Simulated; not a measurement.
Ac IV, configuration [Hg] 6p5.75 5f0.25 (fractional occupations, a model configuration).

All-electron calculation, scalar-relativistic Kohn-Sham, r2SCAN, spin-polarised, spherical densities, finite nucleus; open shells are filled with parallel spins first (spin-orbit coupling, left out, can overturn this in heavy ions); meta-GGA in the generalised Kohn-Sham scheme; Fermi nuclear charge, rms radius 5.6697 fm. Program: a radial shooting solver on a logarithmic mesh with Libxc functionals.

Energy parts (Ry):
total: -51386.2129
kinetic: 59590.7529
electron-nucleus: -129218.0509
Hartree: 19130.3955
exchange-correlation: -889.3104

Orbitals (lengths in bohr, moments of r in powers of bohr; r(max) is where P^2 peaks):
orbital  occ.  eigenvalue (Ry)    r(max)
1s up       1        -7874.311  0.008616
1s down     1        -7874.310  0.008616
2s up       1        -1457.583   0.05078
2s down     1        -1457.583   0.05078
2p up       3        -1224.687   0.04302
2p down     3        -1224.686   0.04302
3s up       1        -365.7074    0.1434
3s down     1        -365.7055    0.1434
3p up       3        -300.2306    0.1454
3p down     3        -300.2285    0.1454
3d up       5        -240.2316    0.1188
3d down     5        -240.2299    0.1188
4s up       1        -92.67159    0.3203
4s down     1        -92.66983    0.3203
4p up       3        -71.17239    0.3406
4p down     3        -71.17087    0.3406
4d up       5        -48.38254    0.3444
4d down     5        -48.38081    0.3444
4f up       7        -23.90632    0.3027
4f down     7        -23.90380    0.3027
5s up       1        -21.18744    0.6751
5s down     1        -21.18020    0.6750
5p up       3        -14.71171    0.7485
5p down     3        -14.70281    0.7484
5d up       5         -7.58540    0.8559
5d down     5         -7.57205    0.8557
5f up    0.25         -1.48289     1.241
5f down     0         -1.45434     1.236
6s up       1         -4.63165     1.468
6s down     1         -4.60211     1.468
6p up       3         -3.07247     1.739
6p down  2.75         -3.04296     1.739
6d up       0         -1.48664     2.337
6d down     0         -1.45470     2.336
7s up       0         -1.40027     3.256
7s down     0         -1.36772     3.220
7p up       0         -1.01503     4.179

The highest occupied level is 5f up at -20.176 eV. The configuration is held as typed, so some empty levels lie below it. Spin moment in Bohr magnetons: 0.5. The density falls to 0.001 e/bohr^3 at r = 3.69 bohr. The electron density at the nucleus is 5.308e+06 e/bohr^3 (large components only). Summed over all electrons, <r^2> = 52.00 bohr^2, which gives a Langevin (diamagnetic) susceptibility term of -41.2 x 10^-6 cm^3/mol.

The calculation behind this took 0.38 s of wall time on one thread (processor not recorded).
